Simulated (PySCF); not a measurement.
C5H9O2Si (doublet state).
Numbering: `[CH2:1]=[CH:2][C@@:3]1([CH3:4])[CH:5][O:6][SiH2:7][O:8]1` (hydrogens: H9, H10 on C1; H11 on C2; H12, H13, H14 on C4; H15 on C5; H16, H17 on Si7)

Cartesian coordinates in Å at the GFN2-xTB level; atoms count from 1:
```xyz
17
C5H9O2Si angstrom
C     -0.7611    1.4695   -1.5241
C     -0.7103    0.1804   -1.2372
C     -0.2358   -0.3926    0.0760
C     -1.2060   -1.4561    0.6002
C      1.1397   -0.9347   -0.1927
O      2.1193   -0.2024    0.3713
Si     1.4841    0.9586    1.3738
O     -0.0763    0.6109    1.0581
H     -1.0583    1.8205   -2.4976
H     -0.5210    2.2175   -0.7882
H     -0.9586   -0.5714   -1.9732
H     -1.3036   -2.2592   -0.1245
H     -0.8267   -1.8600    1.5352
H     -2.1791   -1.0045    0.7763
H      1.3981   -1.4771   -1.0839
H      1.8932    2.2560    0.8612
H      1.7956    0.6567    2.7596
```

The hyperfine couplings belong to this conformer and change with its torsions.

Method: PySCF 2.14.0, UKS B3LYP, pcH-1 on C H O Si, non-relativistic, mean-field spin-orbit, GIAO. One conformer (not necessarily the lowest) at the GFN2-xTB geometry, without solvent, vibrations or thermal averaging. A GFN2-xTB geometry isn't a minimum of the functional, and hyperfine couplings can be far from their values at a DFT geometry. Stability of the SCF solution: not tested.

Problem. Break the g tensor into its mass correction, gauge correction and orbital-Zeeman/spin–orbit terms.

Solution. 
| Δg (ppm) | 1 | 2 | 3 |
| --- | --- | --- | --- |
| relativistic mass correction | -193 | -193 | -193 |
| gauge correction | 1 | 26 | 32 |
| orbital Zeeman/spin–orbit | -29 | 1191 | 1710 |
| total | -221 | 1025 | 1550 |

So g = 2.00210, 2.00334, 2.00387 and g_iso = 2.00310; the tensor is rhombic: the two nearest values differ by 30 % of g3 − g1. Axes: g3 points within 7° of the O6–Si7 bond.

Problem. At 9.685 GHz, how far is the centre of the isotropic spectrum from where a free electron (g = 2.002319) resonates?

Solution. B = hν/(g μB) with μB/h = 13.99624 MHz/mT gives 345.58 mT for the free electron and 345.45 mT at g_iso, 0.14 mT lower.

Problem. What are the electron Larmor frequencies g μB B/h along the three axes at 330 mT?

Solution. 9.2472, 9.2530, 9.2554 GHz for g1, g2 and g3, a range of 8.2 MHz.

Problem. Average each term over the three axes. Which is largest in size?

Solution. The orbital-Zeeman/spin–orbit term 957, the mass correction -193 and the gauge correction 20 ppm, for a total of 784 ppm. The orbital-Zeeman/spin–orbit term is the largest in size. The mass correction is the same along every axis, so the anisotropy comes from the other two: their spans along these axes are 31 (gauge) and 1740 ppm (orbital Zeeman/spin–orbit).

Problem. In a frozen sample, at which fields do the three g values resonate at 9.5, 34, 94 and 263 GHz (hyperfine left aside), and which band first spreads them over more than twice a line width of 1.0 mT?

Solution. 
| band | GHz | B(g3) mT | B(g2) mT | B(g1) mT | spread mT |
| --- | --- | --- | --- | --- | --- |
| X | 9.5 | 338.72 | 338.81 | 339.02 | 0.30 |
| Q | 34.0 | 1212.27 | 1212.58 | 1213.34 | 1.07 |
| W | 94.0 | 3351.56 | 3352.44 | 3354.52 | 2.96 |
| J | 263.0 | 9377.24 | 9379.69 | 9385.53 | 8.30 |

The spread grows in proportion to the frequency. W band is the first where it exceeds 2.0 mT.

Largest spin populations (Mulliken): C5 (+0.87), O6 (+0.11) and C1 (+0.08). No atom but C5 exceeds +0.15. The angles at C5 add up to 353.2°, so it is slightly pyramidal.

The HOMO–LUMO gaps are 4.73 eV among the α and 6.12 eV among the β orbitals.

Hardware: an Arm Neoverse V2 with one thread, no GPU, shared host. Cost: 93 s of wall time (with the writing of density and orbital grids), 0.96 GiB resident at most.
